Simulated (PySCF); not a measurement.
Isomers of C3H13FOSi3, mass 168.026 u with the commonest isotopes. The calculation used PBE0/pcSseg-1 in PySCF (dipole) on a GFN2-xTB geometry, gas phase. One conformer each, none proved a minimum here; rigid rotors.

Problem. Order these by out-of-plane moment Σ m c² = (Ia + Ib − Ic)/2, smallest first.
A. `[CH3:1][Si@:2]([OH:3])([CH2:4][SiH3:5])[CH2:6][SiH2:7][F:8]` with C1–Si2–O3–H -174°, C1–Si2–C4–Si5 -179°, C1–Si2–C6–Si7 60°, Si2–C6–Si7–F8 54°
B. `[CH3:1][C@@H:2]([OH:3])[CH2:4][SiH2:5][SiH2:6][SiH2:7][F:8]` with C1–C2–O3–H -52°, C1–C2–C4–Si5 -166°, C2–C4–Si5–Si6 62°, C4–Si5–Si6–Si7 11°, Si5–Si6–Si7–F8 135°
C. `[CH3:1][O:2][C@@H:3]([F:4])[SiH2:5][SiH2:6][CH2:7][SiH3:8]` with C1–O2–C3–F4 67°, O2–C3–Si5–Si6 -40°, C3–Si5–Si6–C7 -50°, Si5–Si6–C7–Si8 -62°

Solution. B (60.93 u·Å²), A (92.71 u·Å²), C (138.83 u·Å²).

Problem. Order these by rotational constant B, smallest first.
A. `[CH3:1][O:2][C@@H:3]([F:4])[SiH2:5][SiH2:6][CH2:7][SiH3:8]` with C1–O2–C3–F4 67°, O2–C3–Si5–Si6 -40°, C3–Si5–Si6–C7 -50°, Si5–Si6–C7–Si8 -62°
B. `[CH3:1][C@@H:2]([OH:3])[CH2:4][SiH2:5][SiH2:6][SiH2:7][F:8]` with C1–C2–O3–H -52°, C1–C2–C4–Si5 -166°, C2–C4–Si5–Si6 62°, C4–Si5–Si6–Si7 11°, Si5–Si6–Si7–F8 135°
C. `[CH3:1][Si@:2]([OH:3])([CH2:4][SiH3:5])[CH2:6][SiH2:7][F:8]` with C1–Si2–O3–H -174°, C1–Si2–C4–Si5 -179°, C1–Si2–C6–Si7 60°, Si2–C6–Si7–F8 54°

Solution. A (706.6 MHz), B (787.3 MHz), C (913.0 MHz).

Problem. Order these by dipole moment, largest first.
A. `[CH3:1][C@@H:2]([OH:3])[CH2:4][SiH2:5][SiH2:6][SiH2:7][F:8]` with C1–C2–O3–H -52°, C1–C2–C4–Si5 -166°, C2–C4–Si5–Si6 62°, C4–Si5–Si6–Si7 11°, Si5–Si6–Si7–F8 135°
B. `[CH3:1][Si@:2]([OH:3])([CH2:4][SiH3:5])[CH2:6][SiH2:7][F:8]` with C1–Si2–O3–H -174°, C1–Si2–C4–Si5 -179°, C1–Si2–C6–Si7 60°, Si2–C6–Si7–F8 54°
C. `[CH3:1][O:2][C@@H:3]([F:4])[SiH2:5][SiH2:6][CH2:7][SiH3:8]` with C1–O2–C3–F4 67°, O2–C3–Si5–Si6 -40°, C3–Si5–Si6–C7 -50°, Si5–Si6–C7–Si8 -62°

Solution. A (4.69 D), C (1.97 D), B (1.23 D).

```tsv
SMILES	point group	Ia (u·Å²)	Ib (u·Å²)	Ic (u·Å²)	κ	μa (D)	μb (D)	μc (D)
CO[C@@H](F)[SiH2][SiH2]C[SiH3]	C1	353.53	715.21	791.07	-0.83	1.76	0.07	0.89
C[C@@H](O)C[SiH2][SiH2][SiH2]F	C1	354.19	641.90	874.23	-0.51	4.25	1.66	1.08
C[Si@](O)(C[SiH3])C[SiH2]F	C1	431.94	553.54	800.06	0.05	0.06	0.63	1.05
```

Timing: 3 timed runs behind this (PBE0/pcSseg-1 NMR shielding; inputs of 21 atoms) needed 82 s to 4.3 min of wall time each, on one thread of Arm Neoverse N1 or Intel Xeon at 2.5 GHz. The hosts were shared, so the times are rough.
